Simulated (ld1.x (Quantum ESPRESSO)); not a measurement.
# Transferability test, TM potential for Ac (Z = 89)

- Element: Ac (Z = 89)
- Generator: ld1.x (Quantum ESPRESSO) 7.5
- Type: norm-conserving Troullier–Martins (Kleinman–Bylander form)
- Functional: PBE
- Relativity: scalar-relativistic
- Frozen core: [Rn]
- Valence charge: 3
- Reference configuration: 6d1 7s2 7p0
- Partial waves: 7p (bound, empty): rc 1.90 bohr; 6d (bound): rc 4.20 bohr; 5f channel at 0.25 Ry: rc 4.15 bohr; 7s (bound): rc 1.50 bohr
- Local potential: the s channel
- Core correction: none

Energies are relative to the spin-unpolarised reference configuration 6d1 7s2 7p0; without spin polarisation the order of configurations can differ from experiment.

Task: Give the all-electron excitation energy and the error of the potential for: 6d1 7s1 7p0; 6d1 7s0 7p0; 6d1 7s1.5 7p0; 6d0 7s2 7p0; 6d1.5 7s1.5 7p0; 6d1 7s1 7p1; 6d2 7s1 7p0.

Result:

| valence configuration | charge | ΔE all-electron (eV) | error AE − PS (meV) |
| --- | --- | --- | --- |
| 6d1 7s1 7p0 | +1 | 6.259 | +20 |
| 6d1 7s0 7p0 | +2 | 17.509 | +250 |
| 6d1 7s1.5 7p0 | +0.5 | 2.538 | +3.1 |
| 6d0 7s2 7p0 | +1 | 5.123 | +147 |
| 6d1.5 7s1.5 7p0 | 0 | 0.859 | +46 |
| 6d1 7s1 7p1 | 0 | 2.840 | +34 |
| 6d2 7s1 7p0 | 0 | 1.745 | +143 |

Levels in the configuration 6d1.5 7s1.5 7p0:

| level | all-electron (eV) | pseudo (eV) |
| --- | --- | --- |
| 6d | -2.034 | -2.129 |
| 7s | -3.784 | -3.712 |

These tests converged, but a pseudo level misses the all-electron one widely, so the file describes the atom poorly there or has found another state: 6d1 7s0 7p0: empty 7p by 2.9 eV.

Note: ghost states, extra bound levels that the all-electron valence spectrum of the same l lacks: s at -41.0 eV, p at -20.2 eV, f at -3.9 eV. A true bound ghost makes a file unfit for plane-wave use. The 7p radius (1.90 bohr) lies inside the outermost node of the all-electron wave (2.40 bohr), which a nodeless pseudo-wave cannot match soundly. The 7s radius (1.50 bohr) lies inside the outermost node of the all-electron wave (1.90 bohr), which a nodeless pseudo-wave cannot match soundly.

Timing: the calculation behind this took 2.3 s of wall time on one thread (processor not recorded).
